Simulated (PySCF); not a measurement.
The numbers below are computed, except where a source is named.
**Si2Ge2H10N**

The system: Si2Ge2H10N, a small molecule (built as: Ge site whose three back bonds go to SiH3, NHSiH3, GeH3); neutral, doublet. The structure, one conformer, was relaxed in the gas phase by PBE0-D3(BJ)/def2-SVP. No frequency run checks that it is a minimum.

SMILES: [SiH3][NH][Ge]([SiH3])[GeH3]

Coordinates in Å:
```
Ge1     0.472    0.255    0.873
Si2     0.019    2.166   -0.503
N3     -0.767   -1.065    0.475
Si4    -2.408   -0.881   -0.082
Ge5     2.645   -0.778    0.454
H6      1.194    3.080   -0.351
H7     -0.145    1.816   -1.949
H8     -1.207    2.881   -0.034
H9     -0.496   -1.993    0.793
H10    -2.492    0.440   -0.774
H11    -3.430   -0.901    1.013
H12    -2.751   -1.977   -1.040
H13     2.645   -2.173    1.112
H14     2.934   -0.958   -1.052
H15     3.774    0.062    1.078
```

EPR values by unrestricted B3LYP, IGLO-III on N Si, def2-TZVP-core on Ge, pcH-1 on H (-core: s and p functions uncontracted, three tight s functions added).

Q: Predict g and the largest hyperfine couplings. Where does the spin sit?

A: g = 2.0015, 2.0032, 2.0255. The spin sits on Ge1 (70 %, bonded to 1 Ge + 1 N + 1 Si) by Mulliken populations.
| atom | isotope | isotropic (MHz) | dipolar, principal values (MHz) |
| --- | --- | --- | --- |
| Ge1 | 73Ge | -170.1 | -51.7, 25.7, 26.0 |
| Si2 | 29Si | -66.4 | -17.4, 7.4, 10.0 |
| H14 | 1H | 73.3 | -1.9, -0.3, 2.3 |
| H7 | 1H | 55.4 | -2.4, -0.1, 2.5 |
| Ge5 | 73Ge | -34.5 | -7.4, 3.1, 4.3 |
| N3 | 14N | 8.1 | -7.8, -7.7, 15.5 |

Q: How do the isotropic couplings move with BHandHLYP?

A: Ge1 -170.1 to -186.5 MHz, Si2 -66.4 to -64.7 MHz, H14 73.3 to 72.2 MHz, H7 55.4 to 55.0 MHz.

Hyperfine couplings lack scalar relativity, which matters from Cu on.

Of two timed runs behind this (inputs of 15 atoms), the shorter took 13 min of wall time and the longer 14 min, on one thread of Arm Neoverse N1. The hosts were shared, so the times are rough.
